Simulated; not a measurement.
CH3Cl3FNW, SMILES `C[N]=[W]([F])([Cl])([Cl])[Cl]`. Total charge 0; spin multiplicity 1. Correlated methods include outer-core shells of W, which these sets cover unevenly. W: def2 effective core potential.

Cartesian coordinates in Å:
```
C -1.725 -0.458 -0.118
N -0.369 -0.070 -0.051
W 1.266 0.379 0.047
F 1.446 1.781 -1.180
Cl 2.280 -0.913 -1.568
Cl 1.276 2.034 1.649
Cl 2.065 -1.080 1.632
H -1.970 -0.768 -1.138
H -2.364 0.384 0.161
H -1.906 -1.291 0.566
```

Problem. Give the diagnostics of a CCSD(T)/def2-TZVPP run (frozen core). (Estimate.)

Solution. The program gave: T1 = 0.0182, largest single amplitude 0.057, largest double 0.033, (T) share of the correlation energy 5.1 %, 14 CCSD cycles. The RHF solution is unstable towards an unrestricted one. T1 lies under the customary mark of 0.02 for closed shells.
